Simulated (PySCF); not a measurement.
**A ladder of Hamiltonians for Ac⁸³⁺ (actinium, charge +83)**

Occupied: 1s1/2, 2s1/2, 2p1/2. Hartree-Fock calculated with PySCF 2.14 in an even-tempered Gaussian basis (15 s from 26 bohr⁻², ratio 2.7; 13 p from 31 bohr⁻², ratio 2.7), Gaussian nucleus throughout. NR is non-relativistic, sf-X2C the spin-free one-electron X2C Hamiltonian, X2C adds the bare one-electron spin-orbit term, X2C-SNSO screens it by Boettger's factors, DC is four-component Dirac-Coulomb, and the Gaunt and Breit terms are added at first order (total energies over the DC spinors, levels after relaxing the spinors in that mean field). QED terms are absent. Levels marked empty are virtual spinors of this ion.

```
Hamiltonian  E (hartree)
        X2C  -13261.7304
   X2C-SNSO  -13256.1184
         DC  -13265.6814
   DC+Gaunt  -13246.0980
   DC+Breit  -13247.0618
```

| level (eV) | X2C | X2C-SNSO | DC | DC+Gaunt | DC+Breit |
| --- | --- | --- | --- | --- | --- |
| 1s1/2 | -117708.4 | -117713.2 | -117843.9 | -117455.0 | -117467.4 |
| 2s1/2 | -29051.3 | -29052.7 | -29073.4 | -29030.1 | -29034.1 |
| 2p1/2 | -28744.9 | -28669.5 | -28695.7 | -28607.6 | -28616.4 |
| 2p3/2 (empty) | -24758.8 | -24778.9 | -24783.6 | -24745.8 | -24754.5 |
| 3s1/2 (empty) | -12087.9 | -12088.2 | -12093.5 | -12081.4 | -12083.2 |

Problem. How large are the two-electron picture-change error of X2C and the Breit correction in the total energy?

Solution. X2C-1e lies 3.9511 hartree above Dirac-Coulomb; Gaunt adds 19.5834 and the full Breit term 18.6196 hartree.

Weight of the small component: 1s1/2 0.118, 2s1/2 0.0291, 2p1/2 0.0290, 2p3/2 0.0251, 3s1/2 0.0121.

Koopmans' value for the highest occupied level at DC+Breit: 28616.4 eV, against an ionisation energy of 28610 ± 190 eV (theoretical estimate listed by NIST; NIST Atomic Spectra Database, ionization energies); the former lacks relaxation, correlation, QED and recoil.

The whole ladder took 62 s of wall time on 1 thread of Neoverse-V1 (shared host), launched as `OMP_NUM_THREADS=1 python relrun2.py TASK.json OUT` (a driver that calls PySCF for each Hamiltonian).
